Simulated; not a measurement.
Species: Rg. Configuration: [Rn] 5f14 6d9 7s1 6f1 (a chosen configuration; the ground configuration is not known).

Method: scalar-relativistic Kohn-Sham, PBEsol, spin-polarised, spherical densities, finite nucleus; open shells are filled with parallel spins first (spin-orbit coupling, left out, can overturn this in heavy ions); Fermi nuclear charge, rms radius 6.05 fm (estimated from 0.836 A^(1/3) + 0.57 fm); computed with a radial shooting solver on a logarithmic mesh with Libxc functionals.

Energy parts (eV):
total: -1245482.49
kinetic: 1634890.09
electron-nucleus: -3306923.68
Hartree: 444527.58
exchange-correlation: -17976.48

Orbitals (lengths in bohr, moments of r in powers of bohr; <r^-3> diverges for s and p1/2):
orbital  occ.  eigenvalue (eV)       <r>      <r^2>    <1/r>     <r^-3>
1s up       1        -187431.0  0.009985  0.0001453    182.6          -
1s down     1        -187431.0  0.009985  0.0001453    182.6          -
2s up       1        -37984.30   0.04191   0.002115    43.14          -
2s down     1        -37984.26   0.04191   0.002115    43.14          -
2p up       3        -28737.87   0.04206   0.002181    30.99     111100
2p down     3        -28737.83   0.04206   0.002181    30.99     111100
3s up       1        -10153.50    0.1093    0.01375    15.41          -
3s down     1        -10153.48    0.1093    0.01375    15.41          -
3p up       3        -7683.324    0.1187    0.01640    12.12      29120
3p down     3        -7683.300    0.1187    0.01640    12.12      29120
3d up       5        -6151.857    0.1095    0.01400    10.92       2591
3d down     5        -6151.824    0.1095    0.01400    10.92       2591
4s up       1        -2883.761    0.2333    0.06147    6.739          -
4s down     1        -2883.721    0.2333    0.06147    6.739          -
4p up       3        -2084.152    0.2612    0.07748    5.501       8417
4p down     3        -2084.112    0.2612    0.07748    5.501       8417
4d up       5        -1501.451    0.2698    0.08359    4.923      705.4
4d down     5        -1501.406    0.2698    0.08359    4.923      705.4
4f up       7        -956.0743    0.2564    0.07578    4.565      165.5
4f down     7        -956.0308    0.2564    0.07578    4.565      165.5
5s up       1        -741.6857    0.4613     0.2379    3.189          -
5s down     1        -741.6019    0.4613     0.2379    3.189          -
5p up       3        -476.1803    0.5331     0.3188    2.613       2388
5p down     3        -476.0997    0.5331     0.3188    2.613       2388
5d up       5        -265.1625    0.6028     0.4114    2.228      175.7
5d down     5        -265.0728    0.6027     0.4113    2.228      175.8
5f up       7         -72.0823    0.7302     0.6217    1.779      29.28
5f down     7         -71.9317    0.7294     0.6200    1.780      29.33
6s up       1        -134.9843    0.9507      1.007    1.436          -
6s down     1        -134.7012    0.9496      1.005    1.438          -
6p up       3         -65.2104     1.197      1.605    1.098      458.9
6p down     3         -64.6671     1.193      1.595    1.102      462.6
6d up       5         -14.8821     1.767      3.621   0.7298      18.11
6d down     4         -13.9039     1.760      3.598   0.7347      18.49
6f up       1          -0.4658     16.85      307.2  0.06494  0.0004863
7s up       1         -15.8305     2.395      6.443   0.5288          -
7s down     0         -14.6705     2.414      6.565   0.5257          -
7p up       0          -5.7286     3.579      14.58   0.3475      37.72
7p down     0          -4.9645     3.731      15.91   0.3331      33.34
7d up       0          -1.0576     11.23      145.0   0.1091     0.1943

The highest occupied level is 6f up at -0.466 eV. The configuration is held as typed, so some empty levels lie below it. Summed over all electrons, <r^2> = 375.7 bohr^2, which gives a Langevin (diamagnetic) susceptibility term of -298 x 10^-6 cm^3/mol. Spin moment in Bohr magnetons: 3. The density falls to 0.001 e/bohr^3 at r = 4.04 bohr. The electron density at the nucleus is 3.691e+07 e/bohr^3 (large components only).

Run on one thread of a shared host, so times are rough (Arm Neoverse V2): 0.52 s of CPU time, 0.52 s wall, 23 iterations on 2440 mesh points.
